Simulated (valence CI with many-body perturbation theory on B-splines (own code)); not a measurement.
Questions on Ts⁵²⁺

Calculated by configuration interaction combined with many-body perturbation theory (CI+MBPT): five valence electrons over a frozen Dirac-Fock core [Kr] 4d10 4f14, radial functions for each j: 11 s, 11 p, 10 d, 8 f, 5 g, 2 h, with the one-electron correlation potential Σ1 (screened to all orders), the two-electron term Σ2, the three-electron term Σ3, Breit, model QED; selected single and double excitations, second order for the rest, scaled by the run's own slope (own B-spline code, finite nucleus).

The last digits are not significant, and no measured levels were compared; by estimate large intervals hold to a few tenths of a per cent, small ones and those within an open d or f shell to about a per cent. The list stops below the first excitations out of the core. The start configuration was taken from a lighter ion of the sequence.

Levels are named by their leading jj configuration (3d3/2^4 stands for four electrons in 3d with j = 3/2), which in mixed levels can hold well under half, so a name can repeat and another be missing.

Rates and lifetimes use the calculated energies. Strong lines usually hold to 10 to 20 %, long lifetimes can be off by a factor of two.

What is the ground level?

(5s^2 5p1/2^2 5p3/2) J=3/2, composition 49 % 5s²5p³ ²P° + 28 % 5s²5p³ ²D° + 23 % 5s²5p³ ⁴S°, g = 1.335.

What is the ionisation energy?

2349.2 eV.

Where does the other parity begin?

At (5s^2 5p1/2^2 5d3/2) J=3/2, 1507300 cm⁻¹.

Among levels below 3341200 cm⁻¹, which E1 lines absorb most strongly from the ground level?

to (5s^2 5p1/2^2 5d5/2) J=5/2 at 4.922 nm, f = 0.613; to (5s^2 5p1/2^2 5d3/2) J=3/2 at 6.635 nm, f = 0.0471.

How well does LS coupling describe the low levels?

Among the lowest 6 levels the leading LS term, summed over configurations, holds 64 % on average. For single configurations the figures are 64 % in LS and 100 % in jj coupling. Terms mix most in the J = 5/2 level at 2031600 cm⁻¹, where the leading one holds 36 %.

The calculation behind this took 82 s of wall time on one thread of Arm Neoverse V2. The host was shared with other jobs, which can slow a run.
